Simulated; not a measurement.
Values are calculated unless marked as measured or tabulated.
Pt+, 77 electrons, occupied as [Xe] 4f14 5d7 6d2 (not the ground configuration).

Code: a radial shooting solver on a logarithmic mesh with Libxc functionals. Model: Dirac Kohn-Sham, BLYP, spin-unpolarised, spherical densities, point nucleus; open shells are shared between the two j in proportion to 2j + 1.

Energy parts (hartree):
part                       energy
total                 -18446.1988
kinetic                21114.3277
electron-nucleus      -46325.9631
Hartree                 7122.7912
exchange-correlation    -357.3546

Orbitals (lengths in bohr, moments of r in powers of bohr; <r^-3> diverges for s and p1/2):
| orbital | occ. | eigenvalue (hartree) | <r^-3> |
|---|---|---|---|
| 1s1/2 | 2 | -2879.150 | - |
| 2s1/2 | 2 | -506.1014 | - |
| 2p1/2 | 2 | -485.0560 | - |
| 2p3/2 | 4 | -421.4891 | 19620 |
| 3s1/2 | 2 | -119.5148 | - |
| 3p1/2 | 2 | -110.0815 | - |
| 3p3/2 | 4 | -96.10837 | 4536 |
| 3d3/2 | 4 | -80.42287 | 790.8 |
| 3d5/2 | 6 | -77.41152 | 659.3 |
| 4s1/2 | 2 | -26.34334 | - |
| 4p1/2 | 2 | -22.34400 | - |
| 4p3/2 | 4 | -19.01463 | 1083 |
| 4d3/2 | 4 | -12.47100 | 168.5 |
| 4d5/2 | 6 | -11.85207 | 137.4 |
| 4f5/2 | 6 | -3.49229 | 27.97 |
| 4f7/2 | 8 | -3.36525 | 26.59 |
| 5s1/2 | 2 | -4.57877 | - |
| 5p1/2 | 2 | -3.29650 | - |
| 5p3/2 | 4 | -2.73629 | 179.3 |
| 5d3/2 | 2.8 | -1.01772 | 16.65 |
| 5d5/2 | 4.2 | -0.95827 | 13.22 |
| 6s1/2 | 0 | -0.77838 | - |
| 6p1/2 | 0 | -0.51275 | - |
| 6p3/2 | 0 | -0.45063 | 19.94 |
| 6d3/2 | 0.8 | -0.18477 | 1.261 |
| 6d5/2 | 1.2 | -0.18019 | 1.044 |

The highest occupied level is 6d5/2 at -4.903 eV. The configuration is held as typed, so some empty levels lie below it. The density falls to 0.001 e/bohr^3 at r = 5.61 bohr.

Timing: the calculation behind this needed 0.3 s (wall time) on one thread (processor not recorded).
